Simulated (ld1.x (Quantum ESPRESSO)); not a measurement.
**Pseudopotential generation for Cl: PAW, LDA (PZ), scalar-relativistic.**

* Element: Cl (Z = 17)
* Generator: ld1.x (Quantum ESPRESSO) 7.5
* Type: PAW
* Functional: LDA (PZ)
* Relativity: scalar-relativistic
* Frozen core: [Ne]
* Valence charge: 7
* Reference configuration: 3s2 3p3 (charge +2)
* Partial waves: 3s (bound): rcut 0.75, rcutus 0.95 bohr; 3s channel at -2.7 Ry: rcut 0.75, rcutus 0.95 bohr; 3p (bound): rcut 1.10, rcutus 1.55 bohr; 3p channel at -1.2 Ry: rcut 1.10, rcutus 1.55 bohr; 3d channel at 0.05 Ry: rcut 1.00, rcutus 1.30 bohr; 3d channel at 2.35 Ry: rcut 1.00, rcutus 1.30 bohr
* Local potential: all-electron potential smoothed inside 1.10 bohr (lloc = -1)
* Core correction: a·sin(br)/r model core inside 0.60 bohr
* Augmentation charge: PSQ, inside the norm-conserving radii

(1) Does this generation succeed?

## Answers

(1) No. ld1.x (Quantum ESPRESSO) 7.5 stopped with "run_pseudo: Errors in PS-KS equation": the pseudo-atom solver did not find the valence states with the expected number of nodes, which is the usual sign of a ghost state. Before that it printed "Warning: n=1, l=0 expected 0 nodes, found 1".

Cost: the calculation behind this lasted 0.53 s of wall time on one thread (processor not recorded).
